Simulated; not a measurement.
Values are calculated unless marked as measured or tabulated.
Species: Np XLI. Configuration: [Kr] 4d10 4f7.

Level of theory: Dirac Kohn-Sham, BLYP, spin-unpolarised, spherical densities, finite nucleus; open shells fill j = l - 1/2 first; Fermi nuclear charge, rms radius 5.7436 fm (a radial shooting solver on a logarithmic mesh with Libxc functionals).

Energy parts (Ry):
total: -55886.9390
kinetic: 69108.7629
electron-nucleus: -138429.1461
Hartree: 14285.4748
exchange-correlation: -852.0305

Orbitals (lengths in bohr, moments of r in powers of bohr; r(max) is where P^2 peaks; r(90%) holds 90 % of the orbital's charge):
orbital  occ.  eigenvalue (Ry)      <r>  r(90%)       <r^4>    r(max)
1s1/2       2        -8843.220  0.01344  0.0249   1.853e-07  0.007972
2s1/2       2        -1751.688  0.05560  0.0880  0.00002497   0.04777
2p1/2       2        -1695.768  0.04493  0.0762  0.00001420   0.03396
2p3/2       4        -1398.692  0.05529  0.0899  0.00002729   0.04302
3s1/2       2        -527.6396   0.1444   0.213   0.0008734    0.1347
3p1/2       2        -501.9596   0.1354   0.205   0.0007366    0.1245
3p3/2       4        -432.7569   0.1537   0.230    0.001176    0.1423
3d3/2       4        -391.8193   0.1324   0.206   0.0007385    0.1094
3d5/2       6        -377.8259   0.1378   0.213   0.0008434    0.1141
4s1/2       2        -211.2047   0.3041   0.434     0.01538    0.2946
4p1/2       2        -199.5331   0.3006   0.434     0.01522    0.2896
4p3/2       4        -179.5358   0.3320   0.476     0.02223    0.3213
4d3/2       4        -160.9799   0.3229   0.474     0.02128    0.3064
4d5/2       6        -157.1061   0.3316   0.485     0.02348    0.3150
4f5/2       6        -133.6173   0.3068   0.462     0.01872    0.2598
4f7/2       1        -132.4943   0.3106   0.467     0.01953    0.2633
5s1/2       0        -111.1232   0.5562   0.774      0.1609    0.5591
5p1/2       0        -105.7997   0.5622   0.787      0.1707    0.5643
5p3/2       0        -98.44112   0.6064   0.847      0.2292    0.6124

The highest occupied level is 4f7/2 at -1802.7 eV. The density falls to 0.001 e/bohr^3 at r = 0.98 bohr. For comparison, the ionisation energy in NIST's Atomic Spectra Database is 1820 eV (theoretical). In exact Kohn-Sham theory the highest level is minus the ionisation energy; the functional's error, spin-orbit coupling or QED terms that a run lacks, the filling of open shells and the uncertainty of a tabulated value can all part the two. The electron density at the nucleus is 6.745e+06 e/bohr^3. Summed over all electrons, <r^2> = 3.347 bohr^2, which gives a Langevin (diamagnetic) susceptibility term of -2.65 x 10^-6 cm^3/mol.

Beside tabulated values, note that spin-unpolarised runs miss the spin-polarisation part of the exchange energy of open shells.

The run behind this took 0.13 s (wall time) on one thread (processor not recorded).
